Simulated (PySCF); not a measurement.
Species: C5H3F3 (charge +1 and doublet state).
Structure used (GFN2-xTB), in Å, numbered top down from 1:
```
atom  x, y, z in Å
C1     3.0579   -0.2427   -0.0776
C2     1.8550   -0.3501    0.0494
C3     0.4823   -0.4920    0.2078
F4     0.0249   -1.5120    0.8963
C5    -0.4637    0.3914   -0.3232
F6    -0.0408    1.4097   -1.0101
C7    -1.9242    0.2346   -0.1494
F8    -2.6084    1.2174   -0.7519
H9     4.1064   -0.1422   -0.1941
H10   -2.2055    0.2240    0.9248
H11   -2.2784   -0.7354   -0.5580
```

The hyperfine couplings belong to this conformer and change with its torsions.

Identity: `F/C(CF)=C(/F)[C]=[CH+]` [radical] (charge +1).

Method: UKS B3LYP, pcH-1 on C F H, non-relativistic, mean-field spin-orbit, GIAO (PySCF). The structure is a single GFN2-xTB conformer in the gas phase; no vibrational or solvent corrections. A GFN2-xTB geometry isn't a minimum of the functional, and hyperfine couplings can be far from their values at a DFT geometry, by a factor of two or more for some ions and for spin on atoms past the first row. No stability test was run, so a lower SCF solution isn't excluded.

Q: Break the g tensor into its mass correction, gauge correction and orbital-Zeeman/spin–orbit terms.

A: 
```tsv
Δg (ppm)	1	2	3
relativistic mass correction	-204	-204	-204
gauge correction	-4	43	37
orbital Zeeman/spin–orbit	-61	2612	4910
total	-269	2451	4743
```

So g = 2.00205, 2.00477, 2.00706 and g_iso = 2.00463; the tensor is rhombic: the two nearest values differ by 46 % of g3 − g1. Axes: g2 points within 7° of the C3–F4 bond.

Q: What are the electron Larmor frequencies g μB B/h along the three axes at 3350 mT?

A: 93.8710, 93.9985, 94.1060 GHz for g1, g2 and g3, a range of 235.0 MHz.

Q: What effective moment and Curie constant follow for a powder?

A: With the mean of g² = 4.0185 and S(S+1) = 0.75: μ_eff = √(⟨g²⟩S(S+1)) = 1.736 μB and χT = 0.12505·⟨g²⟩·S(S+1) = 0.377 cm³ K/mol (cgs; spin-Hamiltonian part alone).

Q: At 94.133 GHz, how far is the centre of the isotropic spectrum from where a free electron (g = 2.002319) resonates?

A: B = hν/(g μB) with μB/h = 13.99624 MHz/mT gives 3358.90 mT for the free electron and 3355.03 mT at g_iso, 3.87 mT lower.

Q: In a frozen sample, at which fields do the three g values resonate at 9.5, 34, 94 and 263 GHz (hyperfine left aside), and which band first spreads them over more than twice a line width of 0.3 mT?

A: 
```json
{"band": "X", "GHz": "9.5", "B(g3) mT": "338.18", "B(g2) mT": "338.57", "B(g1) mT": "339.03", "spread mT": "0.85"}
{"band": "Q", "GHz": "34.0", "B(g3) mT": "1210.34", "B(g2) mT": "1211.72", "B(g1) mT": "1213.37", "spread mT": "3.03"}
{"band": "W", "GHz": "94.0", "B(g3) mT": "3346.23", "B(g2) mT": "3350.05", "B(g1) mT": "3354.60", "spread mT": "8.38"}
{"band": "J", "GHz": "263.0", "B(g3) mT": "9362.32", "B(g2) mT": "9373.02", "B(g1) mT": "9385.75", "spread mT": "23.44"}
```

The spread grows in proportion to the frequency. X band is the first where it exceeds 0.6 mT.

The largest Mulliken spin populations are on C1 (+0.37), C5 (+0.31), C3 (+0.24) and C2 (-0.08). Three atoms exceed +0.15. The positive populations add up to 1.11 and the negative ones to -0.11, together 2S = 1.

The HOMO–LUMO gaps are 5.16 eV among the α and 3.50 eV among the β orbitals.

The SMILES draws the unpaired electron on C2; the largest computed Mulliken spin population is on C1 (0.37 against -0.08).

The PySCF run behind this (11 atoms in its input) took 44 s on one thread of AMD EPYC 7B13, with a peak memory of 0.88 GiB. The host was shared with other jobs, which can slow a run.
